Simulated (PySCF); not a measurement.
Al(Me)(OH)(SMe) (C2H7AlOS), SMILES C[S][Al]([CH3])[OH]. Atoms are numbered in the order given.

```xyz
12

Al    -0.1273    -0.7787     0.0000
C      0.8045    -2.4976     0.0000
H      1.8989    -2.3625     0.0000
H      0.5425    -3.1002    -0.8875
H      0.5425    -3.1002     0.8875
O     -1.8317    -0.5770     0.0000
H     -2.4901    -1.2802     0.0000
S      0.9655     1.1082     0.0000
C     -0.4091     2.3427     0.0000
H     -1.3864     1.8429     0.0000
H     -0.3095     2.9690    -0.8967
H     -0.3095     2.9690     0.8967
```
Charge 0, spin multiplicity 1.

Geometry optimised at TPSSh-D3(BJ)/def2-SVP. Other conformers were not sampled.

The numbers are results of HF/def2-TZVP (PySCF), not measurements.

Atomic charges (e):

```csv
atom,meta-Löwdin,IAO
Al1,1.05,1.20
C2,-0.63,-0.79
H3,0.11,0.14
H4,0.11,0.13
H5,0.11,0.13
O6,-0.85,-0.90
H7,0.35,0.37
S8,-0.28,-0.29
C9,-0.32,-0.43
H10,0.13,0.15
H11,0.11,0.14
H12,0.11,0.14
```
